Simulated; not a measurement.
Reactions of C2H4F2O, SMILES `CC(O)(F)F`.

Calculated with an electronic-structure code (gas phase, PBE0-D4/def2-TZVP geometries, no zero-point term in ΔE). CBS: MP2 limit from def2 TZ/QZ plus the TZ coupled-cluster correction, frozen cores. This one scheme is used for every species. DFT in def2-TZVPP. Elements past krypton have def2 core potentials. For Ge, Se, Te outer-core shells are correlated without core-valence functions, which leaves a few kJ/mol of doubt a bond. Scalar relativity is left out up to krypton. Each species was taken in one conformer, which may not be the lowest.

```tsv
reaction	PBE-D4 (kcal/mol)	ωB97X-V (kcal/mol)
`CC(O)(F)F` + `NC[TeH]` → `CNC[TeH]` + `OC(F)F`	12.0	13.0
`CC(O)(F)F` + H₂ → `OC(F)F` + CH₄	-9.6	-9.0
`CC(O)(F)F` + H₂Se → `CC(O)(F)[SeH]` + H–F	6.2	10.0
`CC(O)(F)F` + CH₃OH → `COC(O)(F)F` + CH₄	-1.9	-2.7
`CC(O)(F)F` + `[OH][GeH]([OH])[Cl]` → `C[O][GeH]([OH])[Cl]` + `OC(F)F`	19.2	19.8
`CC(O)(F)F` + H₂ → `CC(F)F` + H₂O	-6.8	-6.3
`CC(O)(F)F` + `C=N` → `C=NC(C)(F)F` + H₂O	1.1	1.8
```

**Question.** Give the CCSD(T)/CBS values in the same order. (An estimate is asked.)

**Answer.** Computed: 13.1, -9.1, 5.4, -1.0, 20.6, -9.0, -0.2 kcal/mol.

Largest T1 diagnostic: 0.012, for `C=NC(C)(F)F`.

Wall-clock times of runs on species here (2 to 11 atoms): PBE-D4/def2-TZVPP single point (17 runs), 0.1 to 3.1 s each; PBE0-D4/def2-TZVP vibrational analysis (15 runs), 0.15 s to 3.1 min each. They ran on 2 to 4 threads of various AMD EPYC, Arm Neoverse and Intel Xeon processors (where recorded). Some hosts were shared, and the program was a development build.
